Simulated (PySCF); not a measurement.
**LDA on At (astatine, neutral)**

Configuration: [Xe] 4f14 5d10 6s2 6p5, 2P determinant. Computed with PySCF 2.14 in aug-cc-pwCVTZ-DK3, with the spin-free X2C one-electron Hamiltonian (Gaussian nucleus).

* Total energy: -22857.63 hartree
* One-electron energy: -31213.27 hartree
* Hartree (Coulomb) energy: 8763.92 hartree
* Exchange-correlation energy: -408.27 hartree
* ⟨S²⟩: 0.7513
* ⟨L²⟩: 2.018
* Sum of ⟨r⟩: 51.55 bohr
* Sum of ⟨r²⟩: 76.20 bohr²
* Traceless quadrupole moment −½Σ⟨3z² − r²⟩ along its main axis: 2.74 e·bohr²
* Langevin diamagnetic susceptibility: -60.3 ×10⁻⁶ cm³/mol

```csv
shell,electrons,mean orbital energy (hartree),spread (hartree),"rms radius, mean of both spins (bohr)"
1s α,1,-3504.38409,0,0.0172
1s β,1,-3504.38337,0,0.0172
2s α,1,-635.39211,0,0.0695
2s β,1,-635.39177,0,0.0695
2p α,3,-544.21204,0.00204,0.0644
2p β,3,-544.21151,0.00135,0.0644
3s α,1,-155.10608,0,0.177
3s β,1,-155.10563,0,0.177
3p α,3,-129.07096,0.00404,0.181
3p β,3,-129.07047,0.00336,0.181
3d α,5,-102.16098,0.00360,0.165
3d β,5,-102.16054,0.00298,0.165
4s α,1,-36.50072,0,0.386
4s β,1,-36.50003,0,0.386
4p α,3,-27.90356,0.00775,0.413
4p β,3,-27.90281,0.00673,0.413
4d α,5,-17.90920,0.00768,0.437
4d β,5,-17.90838,0.00661,0.437
4f α,7,-7.16071,0.00829,0.456
4f β,7,-7.15982,0.00706,0.456
5s α,1,-6.82349,0,0.835
5s β,1,-6.82161,0,0.835
5p α,3,-4.31620,0.01642,0.947
5p β,3,-4.31404,0.01318,0.947
5d α,5,-1.45576,0.02093,1.21
5d β,5,-1.45102,0.01413,1.21
6s α,1,-0.72412,0,2.07
6s β,1,-0.70616,0,2.07
6p α,3,-0.26161,0.03277,2.81
6p β,2,-0.24030,0,2.81
```

Spin-orbit coupling, absent here, splits the open shell strongly.

Densities and radii are taken from the X2C orbitals without a picture-change correction, which distorts them close to the nucleus.
